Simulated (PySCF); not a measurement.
Isomers of C8H7P, mass 134.029 u with the commonest isotopes. Method used: CAM-B3LYP/def2-SVPD in PySCF (dipole) on a GFN2-xTB geometry, gas phase. One conformer each, none proved a minimum here; rigid rotors.

Question: Order these by rotational constant C, largest first.
A. `c1ccc2[pH]ccc2c1`
B. `[P:1]#[C:2][CH2:3][c:4]1[cH:5][cH:6][cH:7][cH:8][cH:9]1` with C2–C3–C4–C5 -89°
C. `[CH:1]#[C:2][CH2:3][P:4]([C:5]#[CH:6])[C:7]#[C:8][CH3:9]` with C2–C3–P4–C5 170°
D. `[CH:1]1=[CH:2][P:3]1[c:4]1[cH:5][cH:6][cH:7][cH:8][cH:9]1` with C2–P3–C4–C5 39°

Answer: A (908.5 MHz), D (807.7 MHz), B (714.1 MHz), C (671.5 MHz).

Question: Order these by rotational constant A, smallest first.
A. `[CH:1]#[C:2][CH2:3][P:4]([C:5]#[CH:6])[C:7]#[C:8][CH3:9]` with C2–C3–P4–C5 170°
B. `[CH:1]1=[CH:2][P:3]1[c:4]1[cH:5][cH:6][cH:7][cH:8][cH:9]1` with C2–P3–C4–C5 39°
C. `[P:1]#[C:2][CH2:3][c:4]1[cH:5][cH:6][cH:7][cH:8][cH:9]1` with C2–C3–C4–C5 -89°
D. `c1ccc2[pH]ccc2c1`

Answer: A (1239 MHz), D (3081 MHz), C (3201 MHz), B (3682 MHz).

Question: Order these by out-of-plane moment Σ m c² = (Ia + Ib − Ic)/2, largest first.
A. `[P:1]#[C:2][CH2:3][c:4]1[cH:5][cH:6][cH:7][cH:8][cH:9]1` with C2–C3–C4–C5 -89°
B. `[CH:1]#[C:2][CH2:3][P:4]([C:5]#[CH:6])[C:7]#[C:8][CH3:9]` with C2–C3–P4–C5 170°
C. `[CH:1]1=[CH:2][P:3]1[c:4]1[cH:5][cH:6][cH:7][cH:8][cH:9]1` with C2–P3–C4–C5 39°
D. `c1ccc2[pH]ccc2c1`

Answer: A (69.11 u·Å²), B (34.27 u·Å²), C (16.74 u·Å²), D (1.89 u·Å²).

```json
{"SMILES": "c1ccc2[pH]ccc2c1", "point group": "–", "Ia (u·Å²)": "164.05", "Ib (u·Å²)": "396.04", "Ic (u·Å²)": "556.30", "κ": "-0.66", "μa (D)": "0.41", "μb (D)": "0.65", "μc (D)": "0.53"}
{"SMILES": "P#CCc1ccccc1", "point group": "Cs", "Ia (u·Å²)": "157.89", "Ib (u·Å²)": "688.06", "Ic (u·Å²)": "707.73", "κ": "-0.98", "μa (D)": "1.07", "μb (D)": "0.01", "μc (D)": "0.73"}
{"SMILES": "C#CCP(C#C)C#CC", "point group": "C1", "Ia (u·Å²)": "407.79", "Ib (u·Å²)": "413.37", "Ic (u·Å²)": "752.64", "κ": "0.94", "μa (D)": "0.64", "μb (D)": "1.08", "μc (D)": "1.22"}
{"SMILES": "C1=CP1c1ccccc1", "point group": "C1", "Ia (u·Å²)": "137.26", "Ib (u·Å²)": "521.94", "Ic (u·Å²)": "625.73", "κ": "-0.89", "μa (D)": "0.24", "μb (D)": "1.37", "μc (D)": "0.36"}
```

Cost: 4 timed runs behind this (TDDFT CAM-B3LYP/def2-SVPD; inputs of 16 atoms) took 57 to 99 s of wall time each, on one thread of Arm Neoverse V1 or Arm Neoverse V2 (where recorded). Some hosts were shared with other jobs.
